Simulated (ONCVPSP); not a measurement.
PBE ONCV dataset for Mn (Z = 25), scalar-relativistic all-electron reference.

* Element: Mn (Z = 25)
* Generator: ONCVPSP 4.0.1
* Type: optimised norm-conserving Vanderbilt (ONCV)
* Functional: PBE
* Relativity: scalar-relativistic
* Frozen core: [Ne]
* Valence charge: 15
* Reference configuration: 3s2 3p6 3d5 4s1 (charge +1)
* Partial waves: 3s+4s: rc 1.65 bohr, ncon 5, nbas 8, qcut 9.6 1/bohr, 2 projectors; 3p: rc 1.10 bohr, ncon 4, nbas 9, qcut 15.6 1/bohr, 1 projector; 3d: rc 0.95 bohr, ncon 3, nbas 6, qcut 9.1 1/bohr, local
* Local potential: the d channel
* Core correction: none

Task: Does the generator finish with these settings?

Result: Yes, a potential is produced and its reference levels are reproduced.

Task: What does a ghost test show?

Result: No bound ghost flagged; GHOST(+) flags only above 600 eV.

Task: Tests: 3s2 3p6 3d5 4s2; 3s2 3p6 3d5 4s0; 3s2 3p6 3d4 4s0; 3s2 3p6 3d4 4s2. Which has the largest error in its energy relative to the reference configuration, and how large is it?

Result: 3s2 3p6 3d4 4s0, with -22 meV (all-electron minus pseudo) on +48.12 eV.

Cost: the ONCVPSP run behind this took 2.8 s of wall time on one thread (processor not recorded).
